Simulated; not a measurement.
Np17+, 76 electrons, occupied as [Xe] 4f14 5d8. Method: scalar-relativistic Kohn-Sham, SCAN, spin-polarised, spherical densities, finite nucleus; open shells are filled with parallel spins first (spin-orbit coupling, left out, can overturn this in heavy ions); meta-GGA in the generalised Kohn-Sham scheme; Fermi nuclear charge, rms radius 5.7436 fm; computed with a radial shooting solver on a logarithmic mesh with Libxc functionals.

Local quantities along the radius. ELF = 1/(1 + alpha^2) is the electron localisation function; alpha = (tau - tau_W)/tau_unif compares the Pauli kinetic energy density with that of the uniform gas (summed over spins); s = |grad rho|/(2 (3 pi^2)^(1/3) rho^(4/3)) is the reduced gradient; -r V(r) is the screened charge that the Kohn-Sham potential of spin up presents (atomic units). tau is taken from the large components.

r (bohr),ELF,alpha,s,-r V(r)
0.001429,0.999,0.02522,0.8023,92.14
0.00189,0.999,0.03055,0.7299,91.84
0.002501,0.998,0.03890,0.6822,91.44
0.003309,0.997,0.05275,0.6571,90.93
0.004378,0.994,0.07738,0.6537,90.26
0.005793,0.985,0.1250,0.6715,89.41
0.007665,0.952,0.2252,0.7073,88.34
0.01014,0.833,0.4481,0.7445,87.04
0.01342,0.555,0.8951,0.7238,84.43
0.01775,0.346,1.375,0.5596,83.03
0.02349,0.408,1.204,0.3382,80.18
0.03108,0.645,0.7412,0.2859,77.38
0.04113,0.745,0.5856,0.3760,73.56
0.05441,0.585,0.8427,0.4736,68.43
0.072,0.353,1.355,0.3612,63.90
0.09526,0.525,0.9513,0.2013,58.06
0.126,0.707,0.6444,0.3253,52.25
0.1668,0.451,1.104,0.4597,45.67
0.2207,0.363,1.325,0.1937,39.06
0.292,0.697,0.6595,0.2365,33.16
0.3863,0.610,0.8003,0.4978,27.16
0.5111,0.306,1.506,0.4820,23.56
0.6763,0.631,0.7643,0.3634,20.99
0.8948,0.704,0.6492,0.7642,19.18
1.184,0.319,1.462,1.827,18.27
1.567,0.021,6.912,5.619,17.33
2.073,0.000,76.26,25.86,17.10

On this mesh the ELF has minima near r = 0.021, 0.072, 0.19, 0.51 bohr, which separate the shells, and maxima near 0.041 (0.74), 0.13 (0.71), 0.34 (0.71), 0.78 (0.73).

The run behind this took 0.29 s (wall time) on one thread (processor not recorded).
